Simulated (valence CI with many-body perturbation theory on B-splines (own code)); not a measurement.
**Rn¹⁴⁺: fill in the table**

Calculated by valence CI with perturbative core correlation (CI+MBPT): four valence electrons over a frozen Dirac-Fock core [Xe] 4f14, radial functions for each j: 9 s, 9 p, 10 d, 8 f, 5 g, 3 h, 1 i, with the one-electron correlation potential Σ1, the two-electron term Σ2, the three-electron term Σ3, Breit, model QED; selected CI, second order for the rest (own B-spline code, finite nucleus).

No measured levels were compared; by estimate terms of the open shell hold to 2 to 4 % of their energy, and close levels can change places. The list stops below the first excitations out of the core. Only levels of the ground parity were solved; by the run's estimate the other parity begins above the list, which can be wrong where configurations are misplaced.

| Level | E (eV) |
| --- | --- |
| (5d3/2^4) J=0 | 0.000 |
| (5d3/2^3 5d5/2) J=1 | 4.066 |
| (5d3/2^3 5d5/2) J=2 | 6.054 |
| (5d3/2^3 5d5/2) J=4 | 6.396 |
| (5d3/2^3 5d5/2) J=3 | 6.839 |
| (5d3/2^2 5d5/2^2) J=0 [a] | 9.954 |
| (5d3/2^2 5d5/2^2) J=4 [a] | 10.409 |
| (5d3/2^2 5d5/2^2) J=2 [a] | ? |
| (5d3/2^2 5d5/2^2) J=3 [a] | ? |
| (5d3/2^2 5d5/2^2) J=5 | 11.607 |
| (5d3/2^2 5d5/2^2) J=1 | 12.031 |
| (5d3/2^2 5d5/2^2) J=6 | 12.238 |
| (5d3/2^2 5d5/2^2) J=4 [b] | ? |
| (5d3/2^2 5d5/2^2) J=3 [b] | 13.026 |
| (5d3/2^2 5d5/2^2) J=2 [b] | ? |
| (5d3/2^2 5d5/2^2) J=2 [c] | 15.285 |
| (5d3/2^2 5d5/2^2) J=4 [c] | ? |
| (5d3/2 5d5/2^3) J=3 [a] | 16.702 |
| (5d3/2 5d5/2^3) J=4 [a] | 17.135 |
| (5d3/2 5d5/2^3) J=1 [a] | ? |

Levels are named by their leading jj configuration (3d3/2^4 stands for four electrons in 3d with j = 3/2), which in mixed levels can hold well under half, so a name can repeat and another be missing. Letters in brackets count levels of one name in rising energy.

(1) The levels stand in rising order. What does the calculation give for the missing energies?

## Answers

(1) (5d3/2^2 5d5/2^2) J=2 [a] 10.566; (5d3/2^2 5d5/2^2) J=3 [a] 10.755; (5d3/2^2 5d5/2^2) J=4 [b] 12.974; (5d3/2^2 5d5/2^2) J=2 [b] 13.131; (5d3/2^2 5d5/2^2) J=4 [c] 15.408; (5d3/2 5d5/2^3) J=1 [a] 17.570.

The calculation behind this needed 2.9 min (wall time) on one thread of Arm Neoverse V2. The host was shared, so the time is rough.
